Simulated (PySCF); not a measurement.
Po⁶³⁺: ionisation energy

Po⁶³⁺ [Ar] 3d3 (4F) → Po⁶⁴⁺ [Ar] 3d2 (3F), as a difference of total energies. Calculation: PySCF 2.14, in an uncontracted even-tempered set (17 s from 18 bohr⁻², ratio 2.5; 13 p from 23 bohr⁻², ratio 2.5; 7 d from 23 bohr⁻², ratio 2.5; 4 f from 84 bohr⁻², ratio 2.7; 3 g from 130 bohr⁻², ratio 2.7); the spin-free X2C one-electron Hamiltonian (Gaussian nucleus). Correlated levels: outer shells: [Ne] frozen; virtual orbitals above 40 to 60 times the deepest correlated orbital energy dropped. The calculations carry no spin-orbit coupling.

| method | ionisation energy (eV) |
| --- | --- |
| UHF | 6954.5 |
| LDA | 6952.3 |
| PBE | 6952.7 |
| PBE0 | 6953.6 |
| r2SCAN | 6955.7 |
| BLYP | 6953.1 |
| MN15 | 6950.1 |
| MP2 (outer shells) | 6954.5 |
| SCS-MP2 (outer shells) | 6954.2 |

Spin-orbit coupling is strong in these open shells (close to jj coupling). The scalar numbers leave it out and a first-order estimate fails, so it can dominate the gap to the real levels.

Breit and QED terms and the two-electron picture change are absent.

For comparison: 7015 ± 19 eV (theoretical estimate listed by NIST; NIST Atomic Spectra Database, ionization energies).
